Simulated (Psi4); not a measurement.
BrCdF (SMILES [F][Cd][Br]), singlet, at a GFN2-xTB geometry (strongly bent here, whereas free cadmium dihalide molecules are linear, so the dipole moment is that of a distorted shape) (core potentials on Cd).

Psi4 was given this input:
```
memory 2 GB

molecule {
0 1
Cd    0.79827849   -0.34557461    0.04966930
F     1.48960630    0.69865714   -1.42084097
Br   -1.47782356    0.29427619    0.29724121
}

set {
  basis def2-sv(p)
}

energy('scf')
print_variables()
```

Task: What is the computed total energy (HF/def2-SV(P) (Psi4))?

Result: -2838.313477 Ha

Task: Estimate the dipole moment that HF/def2-SV(P) returns for this input.

Result: 6.76 D

Task: What number of basis functions does HF/def2-SV(P) give?

Result: 70

Task: What nuclear repulsion energy does HF/def2-SV(P) give?

Result: 253.4134 Eh
